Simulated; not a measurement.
HGe, charge +1, singlet, at a GFN2-xTB geometry (a state made from the parent by changing its charge); R2SCAN/def2-SVPD.

Here is a job for the program.
Input:
```yaml
crystal:
  periodic: [false, false, false]
  atoms:
    - {symbol: Ge, position_ang: [-0.00000000, -0.00000000, -0.04941072]}
    - {symbol: H, position_ang: [0.00000000, 0.00000000, 1.58114315]}
basis:
  gaussian:
    orbitals: def2-SVPD
hamiltonian:
  xc: r2scan
total_charge: 1
```

The log (banner, timings and long lists left out):

```
Functional definition: r2SCAN
473 factors; their error is unknown
mean field evaluation 1: about -56516.5119 eV, gradient 1.1e1 eV
mean field evaluation 2: about -56516.7120 eV, gradient 7.7e0 eV
mean field evaluation 4: about -56517.0342 eV, gradient 7.0e-1 eV
mean field evaluation 8: about -56517.0219 eV, gradient 7.6e-4 eV
mean field -56517.02189665 eV, -2076.9622460884 hartree, gradient 7.1e-5 eV, S^2 0.000000; 0 other end points of the search recorded, 0 dependent functions left out
reference -56517.02190676 eV, -2076.9622464601 hartree; 16, 16 occupied and 30, 30 virtual orbitals, 473 factors
Total energy: -56517.02190676 eV, -2076.9622464601 hartree
```
